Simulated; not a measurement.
Species: Sm II. Configuration: [Xe] 4f6 6s1 (the NIST ground configuration).

All-electron calculation, Dirac Kohn-Sham, PBE, spin-unpolarised, spherical densities, point nucleus; open shells are shared between the two j in proportion to 2j + 1; speed of light set to 1370.36 atomic units (10 times the physical value, a model run). Program: a radial shooting solver on a logarithmic mesh with Libxc functionals.

Energy parts (hartree):
part                       energy
total                 -10040.9450
kinetic                10045.0175
electron-nucleus      -23809.8685
Hartree                 3950.4661
exchange-correlation    -226.5600

Orbitals (lengths in bohr, moments of r in powers of bohr):
orbital	occ.	eigenvalue (hartree)	<1/r>
1s1/2	2	-1619.715	61.52
2s1/2	2	-256.1158	14.27
2p1/2	2	-243.2236	14.30
2p3/2	4	-243.0292	14.28
3s1/2	2	-56.04871	5.355
3p1/2	2	-50.36591	5.292
3p3/2	4	-50.32692	5.289
3d3/2	4	-39.74911	5.182
3d5/2	6	-39.73942	5.181
4s1/2	2	-11.10744	2.274
4p1/2	2	-8.91978	2.179
4p3/2	4	-8.91131	2.178
4d3/2	4	-5.03706	1.970
4d5/2	6	-5.03531	1.969
4f5/2	2.57143	-0.42641	1.416
4f7/2	3.42857	-0.42618	1.416
5s1/2	2	-1.62516	0.8729
5p1/2	2	-1.05081	0.7655
5p3/2	4	-1.04970	0.7650
6s1/2	1	-0.29209	0.3031

The highest occupied level is 6s1/2 at -7.948 eV. The density falls to 0.001 e/bohr^3 at r = 4.60 bohr.

Run time: the run behind this took 0.32 s of wall time on one thread (processor not recorded).
